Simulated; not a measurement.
All-electron atom: Bk3+ in [Hg] 5f8 6p5 6d1 (not the ground configuration). All-electron calculation, scalar-relativistic Kohn-Sham, AM05, spin-polarised, spherical densities, point nucleus; open shells are filled with parallel spins first (spin-orbit coupling, left out, can overturn this in heavy ions). Program: a radial shooting solver on a logarithmic mesh with Libxc functionals. Some entries of the table are withheld. Estimate them.

orbital,occ.,eigenvalue (eV),<r> (bohr)
1s up,1,-132313.6,0.01257
1s down,1,-132313.6,0.01257
2s up,1,-25279.78,0.05278
2s down,1,-25279.69,0.05278
2p up,3,-20565.16,0.05001
2p down,3,-20565.06,0.05001
3s up,1,-6513.035,0.1364
3s down,1,-6512.241,0.1364
3p up,3,-5222.160,0.1420
3p down,3,-5221.326,0.1420
3d up,5,-4199.795,0.1295
3d down,5,-4199.110,0.1295
4s up,1,-1732.447,0.2937
4s down,1,-1731.840,0.2937
4p up,3,-1312.113,0.3190
4p down,3,-1311.551,0.3190
4d up,5,-923.3890,0.3300
4d down,5,-922.7663,0.3299
4f up,7,-522.6333,0.3215
4f down,7,-521.7743,0.3214
5s up,1,-418.8841,0.6008
5s down,1,-416.3349,0.5996
5p up,3,-285.5638,0.6800
5p down,3,-282.4105,0.6782
5d up,5,-154.7589,0.7886
5d down,5,-151.0327,0.7859
6s up,1,-86.5893,1.303
6s down,1,-82.3297,1.310
6p up,3,-54.0283,1.600
6p down,2,-50.3326,1.621
5f up,7,(1),1.141
5f down,1,(2),1.153
6d up,1,-25.4300,2.275
7s up,0,-24.8927,(3)
7s down,0,-23.4054,(4)
6d down,0,-22.9949,2.383
7p up,0,-17.5630,3.706

Answer. 
(1) 5f up eigenvalue (eV): -35.9250
(2) 5f down eigenvalue (eV): -31.7867
(3) 7s up <r> (bohr): 2.950
(4) 7s down <r> (bohr): 3.062

The calculation behind this took 0.41 s (wall time) on one thread (processor not recorded).
